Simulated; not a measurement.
Reactions of `C#C[O][SnH2][NH2]`.

Computed with an electronic-structure code on PBE0-D4/def2-TZVP structures; ΔE is electronic, products minus reactants. CCSD(T)/CBS adds triple-zeta CCSD(T) − MP2 to the extrapolated MP2 energy (def2 sets, frozen cores). This one scheme is used for every species, atoms too. Functionals use def2-TZVPP. Open shells (•) are unrestricted, without spin–orbit coupling. Spin–orbit coupling would lower the free atoms: a little for C, O; strongly for Sn. Elements past krypton have def2 core potentials. For Br, Sn outer-core shells are correlated without core-valence functions, so the limit isn't a true one: a few kJ/mol of doubt a bond, and 10 to 20 or more in all where bonds break to atoms. Scalar relativity is left out up to krypton. Each species was taken in one conformer, which may not be the lowest.

```tsv
reaction	CCSD(T)/CBS(def2) (eV)
`C#C[O][SnH2][NH2]` + HBr → `[NH2][SnH2][Br]` + `C#CO`	-0.48
`C#C[O][SnH2][NH2]` + NH₃ → `[NH2][SnH2][NH2]` + `C#CO`	?
`C#C[O][SnH2][NH2]` + HCl → `[NH2][SnH2][Cl]` + `C#CO`	?
`C#C[O][SnH2][NH2]` + `C[SiH3]` → `[NH2][SnH2][CH2][SiH3]` + `C#CO`	0.74
`C#C[O][SnH2][NH2]` + H₂ → `[NH2][SnH3]` + `C#CO`	0.54
`C#C[O][SnH2][NH2]` + H₂O → `[NH2][SnH2][OH]` + `C#CO`	?
`C#C[O][SnH2][NH2]` + `N=CO` → `C#C/N=C/O` + `[NH2][SnH2][OH]`	-0.09
`C#C[O][SnH2][NH2]` → 2 C• + 5 H• + N• + O• + Sn•	36.71
`C#C[O][SnH2][NH2]` → `NC#[C][SnH2][OH]`	-0.29
`C#C[O][SnH2][NH2]` + `C[SiH2]SS` → `C#CSS[SiH2]C` + `[NH2][SnH2][OH]`	-0.26
```

Problem. Fill in the missing values. (Estimate.)

Solution. The program gave: `C#C[O][SnH2][NH2]` + NH₃ → `[NH2][SnH2][NH2]` + `C#CO`: +0.69 eV; `C#C[O][SnH2][NH2]` + HCl → `[NH2][SnH2][Cl]` + `C#CO`: -0.40 eV; `C#C[O][SnH2][NH2]` + H₂O → `[NH2][SnH2][OH]` + `C#CO`: +0.47 eV.

Largest T1 diagnostic: 0.015, for `C#C/N=C/O`.

Wall-clock times of runs on species here (2 to 13 atoms): PBE0-D4/def2-TZVPP single point (19 runs), 0.05 to 6 s each on 2 to 4 threads, plus one NVIDIA H100 GPU for one of the runs; PBE0-D4/def2-TZVP vibrational analysis (14 runs), 0.15 s to 3.6 min each on 2 to 4 threads. They ran on various AMD EPYC, Arm Neoverse and Intel Xeon processors (where recorded). Some hosts and some GPUs were shared, and the program was a development build.
